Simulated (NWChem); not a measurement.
```json
[
 {"": "A", "SMILES": "Cl/C(F)=C/F", "formula": "C2HClF2", "geometry optimised at": "PBE0/def2-SVP"},
 {"": "B", "SMILES": "N[Si@@H](CN)F", "formula": "CH7FN2Si", "geometry optimised at": "B3LYP/6-31G* (spherical d)"},
 {"": "C", "SMILES": "[F][Mo]([SH])(=[NH])=[S]", "formula": "MoNH2S2F", "geometry optimised at": "PBE0/def2-SVP"},
 {"": "D", "SMILES": "O[SiH](O)[SiH2]F", "formula": "Si2H5O2F", "geometry optimised at": "PBE0/def2-SVP"}
]
```

Task: Rank by dipole moment, lowest first, as NWChem gives it at MN15-L/def2-SVP; def2 core potentials past Kr. Flexible species stand in one conformer each, which need not be the lowest.

Result: A (1.37 D), B (2.03 D), C (2.84 D), D (3.37 D)
